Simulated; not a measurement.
A set of 12 reactions (ligand exchange), with CCSD(T)/CBS values in kJ/mol:

```
                                                                    reaction      ΔE
                           `B[N]([GeH3])CC` + `CSS` → `CS[S][GeH3]` + `BNCC`   -48.7
                   `C=N[SiH](C)F` + `N[SiH2]F` → `C[SiH](F)N[SiH2]F` + `C=N`   -24.0
`[SiH3][GeH]([SiH3])[SiH3]` + `N=CS` → `[SiH3]/N=C\S` + `[SiH3][GeH2][SiH3]`    -7.8
 `FC([SiH3])([SiH3])Cl` + `C#C[SiH2]S` → `C#C[SiH2]S[SiH3]` + `FC([SiH3])Cl`   -80.0
                    `[OH][GeH]([Cl])[Br]` + H–F → `[F][GeH]([Cl])[Br]` + H₂O   -18.2
        `[CH3][Sn]([NH2])([F])[F]` + H₂Se → `[NH2][Sn]([F])([F])[SeH]` + CH₄   -84.7
                                 `C=N[SiH](C)F` + NH₃ → `C=N[SiH](N)F` + CH₄   -64.3
                  `B[N]([GeH3])CC` + `NC(=O)S` → `O=C(S)[NH][GeH3]` + `BNCC`   -27.5
                               `BOC(O)[SiH3]` + `CCO` → `CCO[SiH3]` + `BOCO`  -119.3
                   `S[SiH2][SnH2][SH]` + `OCS` → `OCS[SiH2]S` + `[SH][SnH3]`   -38.2
          `CN(C)N[Si](C)(C)C` + `[Li][OH]` → `[Li][O][Si](C)(C)C` + `CN(C)N`   -79.7
        `C[NH][Ga]([F])[Cl]` + `O[SiH3]` → `[F][Ga]([Cl])[O][SiH3]` + CH₃NH₂   -17.4
```

Gas-phase electronic energies from the program, PBE0-D4/def2-TZVP geometries. CCSD(T)/CBS is the MP2 limit (def2-TZVPP, def2-QZVPP) plus CCSD(T) − MP2 in def2-TZVPP, frozen cores. This one scheme is used for every species. DFT in def2-TZVPP. B3LYP here is the variant with VWN-RPA as its local correlation; programs differ in this. Elements past krypton have def2 core potentials. For Br, Ga, Ge, Li, Se, Sn outer-core shells are correlated without core-valence functions, which leaves a few kJ/mol of doubt a bond. Scalar relativity is left out up to krypton. One conformer a species, not always the lowest.

Question: Give the mean, mean absolute and largest difference (level minus CCSD(T)/CBS, kJ/mol) for: PBE-D4, B3LYP-D4, ωB97M-V, B2PLYP, PBE0, B3LYP, HF/def2-TZVPP, MP2/def2-TZVPP, CCSD(T)/def2-TZVPP, HF/def2-QZVPP, MP2/def2-QZVPP, HF/CBS(def2), MP2/CBS(def2), CCSD/CBS(def2). (An estimate is asked.)

Answer: Computed: 
```csv
level,mean,mean absolute,largest
PBE-D4,2.1,5.2,14.6
B3LYP-D4,-1.6,3.6,-6.3
ωB97M-V,-0.9,2.7,-7.0
B2PLYP,-3.2,4.2,-8.1
PBE0,-0.9,4.1,-11.9
B3LYP,-3.4,5.2,-9.5
HF/def2-TZVPP,-10.3,11.2,-23.4
MP2/def2-TZVPP,-1.0,3.0,-6.1
CCSD(T)/def2-TZVPP,-0.3,2.4,6.4
HF/def2-QZVPP,-10.9,11.7,-24.6
MP2/def2-QZVPP,-1.1,2.7,-5.0
HF/CBS(def2),-11.0,11.8,-24.7
MP2/CBS(def2),-0.8,3.1,-5.6
CCSD/CBS(def2),-0.7,1.1,-3.1
```

The largest T1 diagnostic in the set is 0.015, for `NC(=O)S` (customary mark 0.02).

CCSD(T)/CBS is a level of theory with its own doubt, and the functionals carry their triple-zeta basis error, so these figures describe this set and don't rank the functionals.

Wall-clock times of runs on species here (2 to 24 atoms): PBE-D4/def2-TZVPP single point (44 runs), 0.2 to 8 s each on 2 to 4 threads, plus one NVIDIA H100 GPU for 4 of the runs; B97M-V/def2-TZVPP single point (40 runs), 0.45 to 20 s each on 2 to 4 threads, plus one NVIDIA H100 GPU for 4 of the runs; MP2/def2-QZVPP single point (35 runs), 4.3 to 57 s each on 2 to 4 threads, plus one NVIDIA H100 GPU for 4 of the runs; PBE0-D4/def2-TZVP vibrational analysis (39 runs), 0.8 s to 6.1 min each on 2 to 4 threads, plus one NVIDIA H100 GPU for 3 of the runs. They ran on various AMD EPYC, Arm Neoverse and Intel Xeon processors (where recorded). Some hosts and some GPUs were shared with other jobs. The program was a development build.
